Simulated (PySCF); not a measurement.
Job file and geometry (Å, from GFN2-xTB) of an NMR shielding run on `F[C@@H](CC)[GeH2][NH]C`, C$_{4}$H$_{12}$FGeN, PySCF, GIAO PBE0/pcSseg-1 NMR shielding, non-relativistic, gas phase; density fitting, a coarse starting grid and PySCF grid level 2 are the driver's defaults:

```
$ OMP_NUM_THREADS=1 python probes_run.py task.json out

{"job": {"kind": "nmr", "xc": "PBE0", "basis": "pcSseg-1"}, "charge": 0, "multiplicity": 1}
C     -3.067481    -0.045977     0.338665
C     -1.554891    -0.105092     0.512091
C     -0.880845     1.194315     0.114144
F     -1.085159     1.429003    -1.246042
Ge     1.101403     1.174624     0.367525
N      1.690064    -0.222016    -0.631938
C      3.087424    -0.621694    -0.673042
H     -3.317333     0.166635    -0.698068
H     -3.520840    -0.994344     0.616203
H     -3.492145     0.738561     0.962095
H     -1.298426    -0.303086     1.555651
H     -1.141246    -0.911854    -0.096381
H     -1.351332     2.042186     0.622865
H      1.495537     0.849483     1.785052
H      1.688831     2.536477     0.027253
H      1.278824    -0.271904    -1.555867
H      3.163728    -1.651499    -1.027010
H      3.490514    -0.572179     0.337456
H      3.703569     0.013372    -1.318115
```

Problem. What does the program print?

Solution. 
```
coarse grid: 68224 points
cycle   1  E = -2390.2567957020  dE = -1.768e-01  |g| = 1.017e+00  |ddm| = 3.765e+00
cycle   2  E = -2390.1697658361  dE =  8.703e-02  |g| = 1.202e+00  |ddm| = 1.276e+00
cycle   3  E = -2390.3597986581  dE = -1.900e-01  |g| = 1.665e-01  |ddm| = 8.671e-01
cycle   4  E = -2390.3644375024  dE = -4.639e-03  |g| = 6.120e-02  |ddm| = 1.459e-01
cycle   5  E = -2390.3650290755  dE = -5.916e-04  |g| = 8.111e-03  |ddm| = 4.806e-02
cycle   6  E = -2390.3650431552  dE = -1.408e-05  |g| = 2.055e-03  |ddm| = 1.012e-02
cycle   7  E = -2390.3650438717  dE = -7.165e-07  |g| = 8.475e-04  |ddm| = 2.257e-03
final grid: 144936 points
cycle   8  E = -2390.3650356708  dE =  7.413e-08  |g| = 1.218e-03  |ddm| = 2.308e-03
cycle   9  E = -2390.3650353452  dE =  3.256e-07  |g| = 1.816e-03  |ddm| = 2.200e-03
cycle  10  E = -2390.3650359354  dE = -5.902e-07  |g| = 8.360e-05  |ddm| = 1.325e-03
cycle  11  E = -2390.3650359370  dE = -1.557e-09  |g| = 1.274e-05  |ddm| = 8.550e-05
cycle  12  E = -2390.3650359370  dE = -1.319e-11  |g| = 3.148e-06  |ddm| = 1.285e-05
converged SCF energy = -2390.3650359370

GIAO shielding tensors (ppm)
atom      isotropic    diamagn.    paramagn.     s11        s22        s33       span
  0 C      172.675     245.295     -72.620    154.543    175.192    188.291     33.748
  1 C      155.646     249.303     -93.657    141.918    156.600    168.420     26.502
  2 C       89.335     249.355    -160.020     50.172     77.551    140.283     90.111
  3 F      427.892     477.803     -49.911    392.946    409.799    480.933     87.987
  4 Ge    1407.391    2756.478   -1349.088   1310.704   1361.978   1549.490    238.785
  5 N      264.407     326.247     -61.840    226.906    251.201    315.115     88.210
  6 C      151.442     239.728     -88.286    126.803    140.093    187.430     60.627
  7 H       30.096      29.109       0.987     25.143     29.581     35.563     10.421
  8 H       30.509      27.931       2.578     25.554     27.968     38.005     12.451
  9 H       30.905      28.337       2.567     26.675     28.589     37.449     10.773
 10 H       30.257      32.792      -2.535     24.166     31.366     35.239     11.073
 11 H       29.315      33.903      -4.588     23.354     30.594     33.997     10.643
 12 H       26.899      32.440      -5.541     25.415     25.981     29.302      3.887
 13 H       27.382      30.689      -3.306     21.763     22.085     38.299     16.536
 14 H       26.621      29.506      -2.885     20.122     21.386     38.355     18.233
 15 H       32.117      36.298      -4.181     20.800     32.856     42.694     21.894
 16 H       28.599      27.572       1.027     23.039     26.330     36.426     13.387
 17 H       29.220      28.062       1.158     24.659     27.061     35.940     11.281
 18 H       28.796      26.227       2.568     23.238     26.432     36.716     13.478
```

Relativistic effects, spin–orbit coupling among them, are left out; they matter for Ge and for the light atoms bonded to it.

Size and cost of the density-fitted run: 203 basis functions, 71 s wall time on 1 thread of an Arm Neoverse N1, shared host; peak memory 0.93 GiB.
